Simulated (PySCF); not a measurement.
Species: C3H10O2Si.
Geometry (GFN2-xTB, Å), atoms numbered from 1 in this order:
```
atom  x, y, z in Å
C1     2.613   -0.106    0.056
C2     1.216   -0.468   -0.425
O3     0.330    0.569   -0.113
Si4   -1.283    0.621   -0.336
C5    -2.213   -0.766    0.561
O6    -1.728    2.032    0.329
H7     3.306   -0.911   -0.175
H8     2.602    0.059    1.130
H9     2.949    0.806   -0.430
H10    0.880   -1.396    0.052
H11    1.219   -0.629   -1.511
H12   -1.582    0.614   -1.773
H13   -3.285   -0.665    0.435
H14   -1.930   -1.744    0.182
H15   -2.007   -0.751    1.628
H16   -1.094    2.743    0.379
```

Method used: PBE0/def2-SVPD in PySCF (dipole) on a GFN2-xTB geometry, gas phase.

Take the most abundant isotopes and a rigid rotor. The values belong to one conformer with, in the numbering `[CH3:1][CH2:2][O:3][Si@@H:4]([CH3:5])[OH:6]`, C1–C2–O3–Si4 -176°, C2–O3–Si4–C5 59°, O3–Si4–O6–H 26°.

Give the principal moments of inertia and the rotational constants in GHz.

Ia = 99.38, Ib = 324.32, Ic = 385.44 u·Å²; 505379 MHz·u·Å²/I gives 5086, 1558 and 1311 MHz, that is A = 5.0855, B = 1.5583, C = 1.3112 GHz.

What kind of rotor is it?

An asymmetric top; Ray's κ = -0.869.

What does the inertial defect say?

Not planar: Δ = Ic − Ia − Ib = -38.25 u·Å². For a rigid frame Δ = −2 Σ m c², so Σ m c² = 19.13 u·Å² lies off the ab plane: 9.68 from hydrogen and 9.45 from heavier atoms. The atom farthest from that plane is 1.83 Å away.

Give the other two planar moments, Paa and Pbb, and the rms extents of the mass along the axes.

Paa = Σ m a² = (Ib + Ic − Ia)/2 = 305.19 and Pbb = Σ m b² = (Ia + Ic − Ib)/2 = 80.25 u·Å². With the mass M = 106.05 u, the rms extents √(P/M) along a, b and c are 1.70, 0.87, 0.42 Å.

List the rotational levels J(Ka,Kc) to J = 5 (K).

Above 0(0,0), as E/k:
J = 1: 1(0,1) 0.138, 1(1,1) 0.307, 1(1,0) 0.319
J = 2: 2(0,2) 0.413, 2(1,2) 0.571, 2(1,1) 0.606, 2(2,1) 1.114, 2(2,0) 1.115
J = 3: 3(0,3) 0.823, 3(1,3) 0.966, 3(1,2) 1.037, 3(2,2) 1.527, 3(2,1) 1.530, 3(3,1) 2.404, 3(3,0) 2.404
J = 4: 4(0,4) 1.368, 4(1,4) 1.492, 4(1,3) 1.610, 4(2,3) 2.077, 4(2,2) 2.086, 4(3,2) 2.956, 4(3,1) 2.956, 4(4,1) 4.181, 4(4,0) 4.181
J = 5: 5(0,5) 2.045, 5(1,5) 2.148, 5(1,4) 2.325, 5(2,4) 2.765, 5(2,3) 2.785, 5(3,3) 3.646, 5(3,2) 3.646, 5(4,2) 4.871, 5(4,1) 4.871, 5(5,1) 6.446, 5(5,0) 6.446
The levels of one J sum to (2J + 1)J(J + 1)(A + B + C)/3.

Predict some low-J microwave lines.

The dipole components are |μa| = 1.48 D, |μb| = 0.62 D, |μc| = 0.17 D. The squared components, which scale the intensities, stand as 1.00 : 0.18 : 0.01 (a : b : c). Some lines, for components of 0.1 D or more:

```csv
type,branch,"J(Ka,Kc)",MHz,lower level (cm⁻¹)
b,R,"2(0,2) ← 1(1,1)",2199,0.213
a,R,"1(0,1) ← 0(0,0)",2869,0.000
c,Q,"3(1,3) ← 3(0,3)",2964,0.572
c,Q,"1(1,1) ← 1(0,1)",3527,0.096
a,R,"2(0,2) ← 1(0,1)",5726,0.096
a,R,"2(1,1) ← 1(1,0)",5986,0.222
c,R,"1(1,0) ← 0(0,0)",6644,0.000
a,R,"3(1,3) ← 2(1,2)",8230,0.397
a,R,"3(2,2) ← 2(2,1)",8608,0.774
a,R,"3(2,1) ← 2(2,0)",8658,0.775
b,R,"2(1,2) ← 1(0,1)",9019,0.096
c,Q,"2(2,1) ← 2(1,1)",10582,0.421
b,R,"3(1,3) ← 2(0,2)",11523,0.287
b,Q,"3(2,2) ← 3(1,3)",11701,0.671
b,R,"2(2,1) ← 1(1,0)",16568,0.222
c,R,"2(2,0) ← 1(1,0)",16580,0.222
b,R,"2(2,0) ← 1(1,1)",16827,0.213
c,Q,"3(3,1) ← 3(2,1)",18199,1.063
c,R,"3(2,1) ← 2(1,1)",19252,0.421
b,R,"3(2,1) ← 2(1,2)",19994,0.397
b,R,"3(3,1) ← 2(2,0)",26857,0.775
```

GFN2-xTB frequencies: not computed here. Zero-point vibration and centrifugal distortion are left out. A rigid rotor knows nothing of internal rotation, which can split or shift real lines.

The TDDFT PBE0/def2-SVPD run behind this (16 atoms in its input) needed 76 s of wall time on one thread (processor not recorded).
